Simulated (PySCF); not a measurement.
Computed spectra and the visible range. Vertical TDDFT excitations of isolated species (PySCF; the level stands beside each; core orbitals frozen in the response), one conformer each, no solvent.

1. `CS[Si@@H](Cl)CC[SiH3]`
2. `CP(C)(C)=S`
3. `C#CC1=C(Cl)C=NN=C1`
4. `CC(=S)[C@H]1CCC1=O`
5. `C#CC1=C(F)OC(=O)C1`
6. `Cc1pcpcp1`
7. `S(c1sccc1)(Cl)(=O)=O`

**Question.** For which of them does the calculation put a singlet between 380 and 750 nm?

**Answer.** 4.

1. (B3LYP/def2-SVPD on a GFN2-xTB geometry) 232 nm (f 0.003); 206 nm (f 0.023); 197 nm (f 0.022); 191 nm (f 0.004); 183 nm (f 0.002).
2. (CAM-B3LYP/def2-SVPD on a GFN2-xTB geometry) 207 nm (f 0.146 summed over 2 states); 200 nm (f 0.000 summed over 2 states); 189 nm (f 0.000); 185 nm (f 0.018 summed over 2 states) [of 8 roots; the last level is left out, as the window may have cut its degenerate partner].
3. (CAM-B3LYP/def2-SVPD on a GFN2-xTB geometry) 357 nm (f 0.003); 302 nm (f 0.000); 238 nm (f 0.162); 235 nm (f 0.000); 233 nm (f 0.074). No computed singlet lies in the visible range (380 to 750 nm); the lowest, at 357 nm, stands 0.21 eV above its violet end (3.26 eV); a Tamm–Dancoff triplet lies at 448 nm, without intensity as long as spin–orbit coupling is left out.
4. (PBE0/def2-SVPD on a GFN2-xTB geometry) 474 nm (f 0.001); 302 nm (f 0.036); 285 nm (f 0.003); 253 nm (f 0.112); 211 nm (f 0.120). S1 lies in the visible range (380 to 750 nm), at 474 nm, f = 0.0008; light of that wavelength is blue, and its complementary colour is yellow; a Tamm–Dancoff triplet lies at 576 nm, without intensity as long as spin–orbit coupling is left out.
5. (PBE0/def2-SVPD on a GFN2-xTB geometry) 246 nm (f 0.143); 225 nm (f 0.000); 215 nm (f 0.000); 212 nm (f 0.156); 210 nm (f 0.000).
6. (PBE0/def2-SVPD on a GFN2-xTB geometry) 345 nm (f 0.000); 344 nm (f 0.013); 334 nm (f 0.001); 331 nm (f 0.005); 326 nm (f 0.011). No computed singlet lies in the visible range (380 to 750 nm); the lowest, at 345 nm, stands 0.33 eV above its violet end (3.26 eV); a Tamm–Dancoff triplet lies at 470 nm, without intensity as long as spin–orbit coupling is left out.
7. (wB97X-D/def2-SVPD on a GFN2-xTB geometry) 241 nm (f 0.154); 226 nm (f 0.092); 213 nm (f 0.001); 200 nm (f 0.032); 188 nm (f 0.005).

Wall time of the runs: TDDFT CAM-B3LYP/def2-SVPD (2 runs, 12 to 14 atoms), 25 to 35 s each; TDDFT PBE0/def2-SVPD (3 runs, 12 to 16 atoms), 41 to 85 s each; TDDFT B3LYP/def2-SVPD (18 atoms), 57 s; TDDFT wB97X-D/def2-SVPD (12 atoms), 68 s. They ran on one thread of Arm Neoverse V1 or Intel Xeon at 2.7 GHz (where recorded). This isn't a like-for-like benchmark. Some hosts were shared with other jobs, which can slow a run.
